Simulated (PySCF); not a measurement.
Ga(H)(OH)2(OH2) (GaH5O3), SMILES O.[OH][GaH][OH] (of its parts, which are bonded in the computed structure), neutral, multiplicity 1.

Geometry optimised at ωB97X-D3(BJ)/def2-SVP. The values are those of a single conformer.

Level of theory: PBE/def2-TZVP (PySCF).

Symmetry labels are those of the subgroup Cs that the program uses (full group Cs).

Computed valence orbital energies around the gap with their symmetry:
```csv
orbital,symmetry,energy (eV)
HOMO−7,A',-11.10
HOMO−6,A",-10.52
HOMO−5,A',-9.38
HOMO−4,A',-9.00
HOMO−3,A",-7.54
HOMO−2,A',-7.15
HOMO−1,A',-6.55
HOMO,A",-6.50
LUMO,A',-0.62
LUMO+1,A',-0.16
LUMO+2,A",0.25
LUMO+3,A',1.24
```
